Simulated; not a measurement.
Consider the formal exchange of groups at the Se–C bond: `N=C(Cl)[SeH]` + `O[SiH]1CN1` → `O[Si]1([SeH])CN1` + `N=CCl`.

Program: an electronic-structure code. Geometries: PBE0-D4/def2-TZVP. ΔE: electronic, gas phase. CCSD(T)/CBS is the MP2 limit (def2-TZVPP, def2-QZVPP) plus CCSD(T) − MP2 in def2-TZVPP, frozen cores. This one scheme is used for every species. DFT in def2-TZVPP. For Se outer-core shells are correlated without core-valence functions, which leaves a few kJ/mol of doubt a bond. Scalar relativity is left out up to krypton. One conformer a species, not always the lowest.

Problem. Is it downhill or uphill in electronic energy at CCSD(T)/CBS, and by how much? (Estimate.)

Solution. The calculation gave: Downhill: ΔE = -23.1 kcal/mol.

Problem. What do these levels give: PBE-D4, ωB97M-V, SCS-MP2/def2-TZVPP, CCSD/def2-TZVPP, CCSD(T)/def2-TZVPP, HF/CBS(def2)? (Estimate.)

Solution. The program gave: PBE-D4 -21.1, ωB97M-V -23.1, SCS-MP2/def2-TZVPP -21.9, CCSD/def2-TZVPP -23.2, CCSD(T)/def2-TZVPP -22.5, HF/CBS(def2) -25.2 kcal/mol.

Largest T1 diagnostic among the species: 0.012.

From PBE to PBE0 (25 % exact exchange), in def2-TZVPP and without D4, ΔE moves by −1.9 kcal/mol. In def2-TZVPP, CCSD(T) changes the Hartree–Fock value by +2.9 kcal/mol (the triples alone add +0.7 kcal/mol) and MP2 changes it by +3.3 kcal/mol.

Wall times of runs on species here (5 to 10 atoms): PBE-D4/def2-TZVPP single point (4 runs), 1.1 to 3 s each on 2 to 4 threads; PBE0-D4/def2-TZVP vibrational analysis (3 runs), 28 s to 2.1 min each on 2 threads. They ran on Arm Neoverse V1 or Arm Neoverse V2. The hosts were shared, so the times are rough. The program was a development build.
